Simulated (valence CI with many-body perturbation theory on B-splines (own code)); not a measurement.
Hyperfine factors and g values of Mt XXXIX

Calculated by relativistic CI+MBPT: three valence electrons over a frozen Dirac-Fock core [Xe] 4f14, a basis of 7 s, 7 p, 8 d, 6 f, 4 g, 1 h functions for each j, with the one-electron correlation potential Σ1 (screened to all orders), the two-electron term Σ2, the three-electron term Σ3, Breit, model QED; selected single and double excitations, second order for the rest, scaled by the run's own slope (own B-spline code, finite nucleus).

No measured spectrum was set against this ion. As an estimate, large intervals hold to a few tenths of a per cent, small ones and those within an open d or f shell to about a per cent. The list stops below the first excitations out of the core.

A/g_I is the dipole constant over the nuclear g factor μ/I (μ in nuclear magnetons, uniformly magnetised nucleus), B/Q the quadrupole constant per barn. Both hold the static response of the core; the bare values leave it out. Large factors of s and p1/2 electrons are usually good to 5 to 10 %; those of open d and f shells near neutrality can be off by tens of per cent, and small factors of p3/2, d and f electrons come from cancelling terms and can be off by a factor of two or in sign, in half-filled shells by more. B is blank for J = 1/2, where it vanishes, and for nearly pure S terms. Energies count from the lowest level.

Levels are named by their leading jj configuration (3d3/2^4 stands for four electrons in 3d with j = 3/2), which in mixed levels can hold well under half, so a name can repeat and another be missing. Letters in brackets count levels of one name in rising energy.

```
                    Level  E (eV)      g  A/g_I (MHz)  A/g_I bare  B/Q (MHz/b)  B/Q bare
          (5d3/2^3) J=3/2    0.00  0.751        35000       34100       -28500    -26500
(5d3/2^2 5d5/2) J=5/2 [a]   31.54  1.063        17300       18800       -15800    -14900
    (5d3/2^2 5d5/2) J=3/2   33.15  1.163        12300       14900        -3400     -3080
    (5d3/2^2 5d5/2) J=1/2   34.88  1.790       -24500      -17400                       
    (5d3/2^2 5d5/2) J=9/2   34.88  1.030        20100       21600        27500     24500
    (5d3/2^2 5d5/2) J=7/2   34.92  1.037        19400       21000        11100      9830
(5d3/2^2 5d5/2) J=5/2 [b]   42.14  1.215         9510       12500        45500     41300
(5d3/2 5d5/2^2) J=7/2 [a]   65.83  1.140        12400       14400        -6230     -5930
    (5d3/2 5d5/2^2) J=9/2   67.54  1.135        13600       15800         4920      3880
(5d3/2 5d5/2^2) J=3/2 [a]   68.68  1.105        15900       18100       -24900    -22800
    (5d3/2 5d5/2^2) J=1/2   69.61  1.539       -13500       -9120                       
(5d3/2 5d5/2^2) J=5/2 [a]   69.72  1.333          137        3350        28100     25600
   (5d3/2 5d5/2^2) J=11/2   70.48  1.087        16200       18100        53300     48800
(5d3/2 5d5/2^2) J=5/2 [b]   72.88  1.079        17700       19800       -10200     -9360
(5d3/2 5d5/2^2) J=7/2 [b]   72.88  1.082        17000       18900        11800     11200
(5d3/2 5d5/2^2) J=3/2 [b]   79.05  0.858        31100       31600        36100     33200
          (5d5/2^3) J=9/2  101.81  1.177        10100       12300         2090      1980
          (5d5/2^3) J=3/2  105.58  1.169        10300       12500          850       792
          (5d5/2^3) J=5/2  108.71  1.179        10000       12300         1860      1760
```

Cost: the run behind this needed 56 s on one thread of Intel Xeon at 2.3 GHz. The host was shared with other jobs, which can slow a run.
